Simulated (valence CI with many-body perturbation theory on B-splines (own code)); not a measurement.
# Mt⁷⁶⁺: calculated level list

Computed by valence CI with perturbative core correlation (CI+MBPT): five valence electrons over a frozen Dirac-Fock core [Ar] 3d10, a basis of 11 s, 11 p, 10 d, 8 f, 5 g, 2 h functions for each j, with the one-electron correlation potential Σ1 (screened to all orders), the two-electron term Σ2, the three-electron term Σ3, Breit, model QED; selected single and double excitations, second order for the rest, scaled by the run's own slope (own B-spline code, finite nucleus).

The last digits are not significant, and no measured levels were compared; by estimate large intervals hold to a few tenths of a per cent, small ones and those within an open d or f shell to about a per cent. Among the levels kept, up to 2200 cm⁻¹ of a level comes from second order outside the variational space, and about a tenth of that is noise between levels of different J, which matters for small intervals.

Levels 136 to 180 of 193, with energies above the lowest level, (4s^2 4p1/2^2 4p3/2) J=3/2. "Leading %" is the weight of the configuration and term that name the level; weights of strongly mixed levels are sums over their largest components and can fall short, so below about 35 % the name and the second component can differ from the true leading terms, or belong to a minority configuration. In the jj column 3d3/2^4 stands for four electrons in 3d with j = 3/2. Lifetimes count E1, E2, E3, M1 and M2 decay at the calculated energies, and are blank where another channel may lead or the interval is too uncertain; long ones can be off by a factor of two.

| No. | Configuration | Term | J | E (× 10³ cm⁻¹) | Leading % | Second component | Lifetime | g | Leading jj |
| --- | --- | --- | --- | --- | --- | --- | --- | --- | --- |
| 136 | 4s2.4p.4d.4f | 4F | 5/2 | 16142 | 31 | 14 % 4s2.4p.4d.4f 4G | 272 fs | 0.941 | 4s^2 4p1/2 4d5/2 4f5/2 (98 %) |
| 137 | 4s2.4p.4d.4f | 4D | 3/2 | 16176 | 31 | 30 % 4s2.4p.4d.4f 4F | 266 fs | 0.905 | 4s^2 4p1/2 4d5/2 4f5/2 (98 %) |
| 138 | 4s2.4p.4d.4f | 4D | 1/2 | 16210 | 74 | 20 % 4s2.4p.4d.4f 2P | 264 fs | 0.211 | 4s^2 4p1/2 4d5/2 4f5/2 (99 %) |
| 139 | 4s2.4p.4d.4f | 2I | 11/2 | 16212 | 38 | 20 % 4s2.4p.4d.4f 4I | 311 fs | 1.001 | 4s^2 4p1/2 4d5/2 4f5/2 (95 %) |
| 140 | 4s2.4p.4d.4f | 2F | 7/2 | 16213 | 29 | 17 % 4s2.4p.4d.4f 2G | 290 fs | 1.055 | 4s^2 4p1/2 4d5/2 4f5/2 (94 %) |
| 141 | 4s2.4p.4d.4f | 2D | 5/2 | 16239 | 27 | 20 % 4s2.4p.4d.4f 2F | 287 fs | 1.072 | 4s^2 4p1/2 4d5/2 4f5/2 (97 %) |
| 142 | 4s2.4p.4d.4f | 2G | 9/2 | 16276 | 37 | 13 % 4s2.4p.4d.4f 4G | 256 fs | 1.085 | 4s^2 4p1/2 4d5/2 4f5/2 (88 %) |
| 143 | 4s2.4p.4d.4f | 4D | 3/2 | 16285 | 26 | 20 % 4s2.4p.4d.4f 2D | 301 fs | 1.078 | 4s^2 4p1/2 4d5/2 4f5/2 (98 %) |
| 144 | 4s2.4p.4d.4f | 4P | 1/2 | 16313 | 38 | 21 % 4s2.4p.4d.4f 2S | 308 fs | 1.597 | 4s^2 4p1/2 4d5/2 4f5/2 (95 %) |
| 145 | 4s.4p2.4d.4f | 4H° | 7/2 | 16367 | 44 | 24 % 4s.4p2.4d.4f 6I° | 3.25 ps | 0.685 | 4s 4p1/2^2 4d3/2 4f5/2 (99 %) |
| 146 | 4s.4p2.4d.4f | 4F° | 3/2 | 16441 | 36 | 17 % 4s.4p2.4d.4f 6G° | 422 fs | 0.614 | 4s 4p1/2^2 4d3/2 4f5/2 (92 %) |
| 147 | 4s.4p2.4d.4f | 4H° | 9/2 | 16447 | 22 | 11 % 4s.4p2.4d.4f 4I° | 3.72 ps | 0.966 | 4s 4p1/2^2 4d3/2 4f5/2 (98 %) |
| 148 | 4s2.4p2.4d | 2F | 7/2 | 16456 | 48 | 37 % 4s2.4p2.4d 4D | 4.30 ps | 1.229 | 4s^2 4p3/2^2 4d5/2 (94 %) |
| 149 | 4s2.4p.4d.4f | 4G | 11/2 | 16464 | 58 | 16 % 4s2.4p.4d.4f 4H | 501 fs | 1.194 | 4s^2 4p1/2 4d5/2 4f7/2 (99 %) |
| 150 | 4s2.4p2.4d | 4F | 9/2 | 16469 | 61 | 33 % 4s2.4p2.4d 2G | 3.72 ps | 1.236 | 4s^2 4p3/2^2 4d5/2 (94 %) |
| 151 | 4s.4p2.4d.4f | 4F° | 5/2 | 16470 | 21 | 9 % 4s.4p2.4d.4f 2D° | 748 fs | 1.040 | 4s 4p1/2^2 4d3/2 4f5/2 (97 %) |
| 152 | 4p5 | 2P° | 3/2 | 16480 | 72 | 7 % 4s.4p3.4d 2P° | 40.3 fs | 1.266 | 4p1/2^2 4p3/2^3 (72 %) |
| 153 | 4s2.4p.4d.4f | 4D | 7/2 | 16488 | 36 | 19 % 4s2.4p.4d.4f 2F | 401 fs | 1.217 | 4s^2 4p1/2 4d5/2 4f7/2 (96 %) |
| 154 | 4s2.4p.4d.4f | 2I | 13/2 | 16503 | 41 | 30 % 4s2.4p.4d.4f 4I | 593 fs | 1.117 | 4s^2 4p1/2 4d5/2 4f7/2 (100 %) |
| 155 | 4s2.4p.4d.4f | 2G | 9/2 | 16512 | 35 | 20 % 4s2.4p.4d.4f 4G | 434 fs | 1.101 | 4s^2 4p1/2 4d5/2 4f7/2 (99 %) |
| 156 | 4s2.4p2.4d | 2P | 1/2 | 16545 | 60 | 22 % 4s2.4p2.4d 2S | 924 fs | 1.122 | 4s^2 4p3/2^2 4d5/2 (95 %) |
| 157 | 4s.4p2.4d.4f | 4G° | 5/2 | 16550 | 39 | 16 % 4s.4p2.4d.4f 6H° | 330 fs | 0.681 | 4s 4p1/2^2 4d3/2 4f5/2 (98 %) |
| 158 | 4s.4p2.4d.4f | 4G° | 7/2 | 16587 | 21 | 8 % 4s.4p2.4d.4f 2G° | 383 fs | 1.004 | 4s 4p1/2^2 4d3/2 4f5/2 (96 %) |
| 159 | 4s2.4p.4d.4f | 2P | 3/2 | 16590 | 29 | 13 % 4s2.4p.4d.4f 2D | 361 fs | 1.275 | 4s^2 4p1/2 4d5/2 4f7/2 (98 %) |
| 160 | 4s2.4p.4d.4f | 2F | 5/2 | 16598 | 38 | 10 % 4s2.4p.4d.4f 4D | 361 fs | 1.066 | 4s^2 4p1/2 4d5/2 4f7/2 (98 %) |
| 161 | 4s2.4p2.4d | 2D | 5/2 | 16644 | 72 | 18 % 4s2.4p2.4d 4D | 20.2 ps | 1.199 | 4s^2 4p3/2^2 4d5/2 (98 %) |
| 162 | 4s.4p2.4d.4f | 4D° | 3/2 | 16649 | 21 | 14 % 4s.4p2.4d.4f 4P° | 484 fs | 1.291 | 4s 4p1/2^2 4d3/2 4f5/2 (96 %) |
| 163 | 4s.4p2.4d.4f | 4D° | 1/2 | 16656 | 40 | 10 % 4s.4p2.4d.4f 2P° | 399 fs | 0.554 | 4s 4p1/2^2 4d3/2 4f5/2 (94 %) |
| 164 | 4s2.4p.4d.4f | 4F | 9/2 | 16659 | 38 | 24 % 4s2.4p.4d.4f 2G | 289 fs | 1.172 | 4s^2 4p1/2 4d5/2 4f7/2 (94 %) |
| 165 | 4s2.4p.4d.4f | 2G | 7/2 | 16661 | 36 | 16 % 4s2.4p.4d.4f 2F | 349 fs | 1.064 | 4s^2 4p1/2 4d5/2 4f7/2 (99 %) |
| 166 | 4s2.4p.4d.4f | 2D | 5/2 | 16661 | 33 | 13 % 4s2.4p.4d.4f 4P | 319 fs | 1.205 | 4s^2 4p1/2 4d5/2 4f7/2 (97 %) |
| 167 | 4s2.4p.4d.4f | 2H | 11/2 | 16663 | 37 | 18 % 4s2.4p.4d.4f 4H | 346 fs | 1.089 | 4s^2 4p1/2 4d5/2 4f7/2 (97 %) |
| 168 | 4s.4p3.4d | 6D° | 1/2 | 16705 | 46 | 18 % 4s.4p3.4d 4D° | 166 fs | 2.129 | 4s 4p1/2 4p3/2^2 4d3/2 (94 %) |
| 169 | 4s.4p3.4d | 6D° | 3/2 | 16712 | 34 | 21 % 4s.4p3.4d 4D° | 83.9 fs | 1.295 | 4s 4p1/2 4p3/2^2 4d3/2 (85 %) |
| 170 | 4s.4p3.4d | 4F° | 5/2 | 16732 | 35 | 26 % 4s.4p3.4d 6D° | 173 fs | 1.204 | 4s 4p1/2 4p3/2^2 4d3/2 (97 %) |
| 171 | 4s2.4p2.4d | 2P | 3/2 | 16744 | 44 | 23 % 4s2.4p2.4d 2D | 291 fs | 1.201 | 4s^2 4p3/2^2 4d5/2 (95 %) |
| 172 | 4s2.4p.4d.4f | 2D | 3/2 | 16755 | 56 | 7 % 4s2.4p.4d.4f 2P | 333 fs | 0.913 | 4s^2 4p1/2 4d5/2 4f7/2 (96 %) |
| 173 | 4s2.4p.4d.4f | 2P | 1/2 | 16764 | 47 | 16 % 4s2.4p.4d.4f 2S | 346 fs | 1.177 | 4s^2 4p1/2 4d5/2 4f7/2 (98 %) |
| 174 | 4s2.4p2.4d | 2D | 5/2 | 16795 | 51 | 22 % 4s2.4p2.4d 4P | 215 fs | 1.197 | 4s^2 4p3/2^2 4d5/2 (97 %) |
| 175 | 4s.4p3.4d | 4G° | 7/2 | 16812 | 37 | 19 % 4s.4p3.4d 4F° | 117 fs | 1.162 | 4s 4p1/2 4p3/2^2 4d3/2 (97 %) |
| 176 | 4s.4p2.4d.4f | 4G° | 9/2 | 16875 | 20 | 14 % 4s.4p2.4d.4f 4F° | 1.34 ps | 1.154 | 4s 4p1/2^2 4d3/2 4f7/2 (99 %) |
| 177 | 4s.4p2.4d.4f | 4F° | 7/2 | 16876 | 17 | 14 % 4s.4p2.4d.4f 4G° | 1.15 ps | 1.111 | 4s 4p1/2^2 4d3/2 4f7/2 (97 %) |
| 178 | 4s.4p3.4d | 2G° | 9/2 | 16909 | 47 | 39 % 4s.4p3.4d 4G° | 149 fs | 1.145 | 4s 4p1/2 4p3/2^2 4d3/2 (97 %) |
| 179 | 4s.4p2.4d.4f | 4D° | 5/2 | 16924 | 18 | 10 % 4s.4p2.4d.4f 4P° | 1.18 ps | 1.289 | 4s 4p1/2^2 4d3/2 4f7/2 (98 %) |
| 180 | 4s.4p3.4d | 4F° | 3/2 | 16945 | 57 | 21 % 4s.4p3.4d 2D° | 57.3 fs | 0.666 | 4s 4p1/2 4p3/2^2 4d3/2 (96 %) |

Where two levels of one J and parity lie close, their mixing, g and order are uncertain.

The run behind this took 8.8 min on one thread of Arm Neoverse N1. The host was shared, so the time is rough.
